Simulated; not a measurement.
The first iterations of a band of CH₄NOSi (8 atoms, charge 1, multiplicity 1).

The calculation used RKS PBE/def2-SVP.

```json
{
  "movable images": "9",
  "climbing image": "yes",
  "spring": "5.0 eV/Å²",
  "optimiser": "quadratic models (default)",
  "start path": "through a guess of the saddle point",
  "force threshold": "0.05 eV/Å",
  "iteration limit": "60",
  "end points": "relaxed"
}
```

Initial state:

```xyz
8
Properties=species:S:1:pos:R:3
C -0.449 1.485 -0.510
O 0.226 0.210 -0.296
Si 0.239 -1.242 0.307
N 1.023 -2.414 1.028
H -1.275 1.332 -1.228
H -0.812 1.870 0.459
H 0.322 2.151 -0.939
H 0.726 -3.391 1.180
```

Final state:

```xyz
8
Properties=species:S:1:pos:R:3
C -0.453 1.485 -0.512
O -0.157 0.064 -0.381
Si 0.516 -1.133 0.386
N 0.469 -2.638 0.874
H -1.242 1.546 -1.284
H -0.814 1.872 0.458
H 0.462 2.006 -0.847
H 1.219 -3.201 1.306
```

| iteration | highest image above the first end (eV) | largest band force component (eV/Å) |
| --- | --- | --- |
| 1 | 3.571 | 17.829 |
| 2 | 1.975 | 4.225 |
| 3 | 1.332 | 2.864 |
| 4 | 0.456 | 2.330 |
| 5 | 0.215 | 1.147 |
| 6 | 0.152 | 1.820 |
| 7 | 0.103 | 0.706 |
| 8 | 0.080 | 0.976 |
| 9 | 0.056 | 0.441 |
| 10 | 0.048 | 0.481 |
| 11 | 0.046 | 0.449 |

Task: Does the band converge within its limit, and where does its top end?

Result: The forces met the threshold. It ended after 35 iterations with the highest image 0.005 eV above the first end. The top lies less than 8 meV above the higher end, about what the thresholds resolve: that end is a shoulder or a very shallow well. A vibrational analysis at the climbing image gives one clearly imaginary mode, 61i cm⁻¹: a first-order saddle point. Limits of this set-up: the dipole of an ion depends on the origin.

Run time: 6.3 min on 1 thread of AMD EPYC 9R14 (Zen 4), on a shared host, peak memory 0.25 GiB.
